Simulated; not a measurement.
Ideal-gas functions of C2H2BNSe, SMILES `B1N=C=C[Se]1` at 298.15 K and 1 bar, from a frequency run at PBE0-D4/def2-TZVP.

Molar mass 129.82 g/mol, point group Cs (symmetry number 1), electronic degeneracy 1, moments of inertia 61.179, 145.779, 206.958 u Å². Harmonic wavenumbers (cm⁻¹, unscaled): 348, 378, 380, 514, 533, 598, 638, 708, 956, 985, 1102, 1270, 1950, 2707, 3360.

Use S(trans) = R[1.5 ln M + 2.5 ln T − 1.1517]; rotational temperatures θ = 24.2544 K / I; S(rot) = R[ln(√π/σ · √(T³/θAθBθC)) + 1.5]; for each mode x = 1.438777 ν̃/T, S = R[x/(eˣ − 1) − ln(1 − e⁻ˣ)] and H = RT x/(eˣ − 1); 1 cm⁻¹ = 0.0119627 kJ/mol; R = 8.31446 J/(mol·K).

Task: By hand: the entropy, in J/(mol·K).

Result: Translation 169.5. Rotation: θ = 0.3964, 0.1664, 0.1172 K, giving 108.5. Vibration, mode by mode: 4.92, 4.38, 4.35, 2.61, 2.43, 1.90, 1.63, 1.24, 0.47, 0.42, 0.26, 0.13, 0.01, 0.00, 0.00, in all 24.7. Electronic 0.0. Sum 302.7 J/(mol·K).

Task: By hand: H − E and G − E in kJ/mol, counted from the electronic energy.

Result: Zero-point energy ½ × 16427 × 0.0119627 = 98.3; thermal vibration 5.2; translation, rotation and pV give 4 RT = 9.9. H − E = 113.4 kJ/mol, and G − E = 113.4 − 298.15 × 302.7/1000 = 23.1 kJ/mol.

Vibration gives 8 % of the entropy.

Wall times of runs on this molecule (7 atoms): PBE0-D4/def2-TZVP relaxation, 41 s; PBE0-D4/def2-TZVP vibrational analysis, 2.8 min. They ran on 2 threads of Arm Neoverse V2. The hosts were shared with other jobs. The program was a development build.
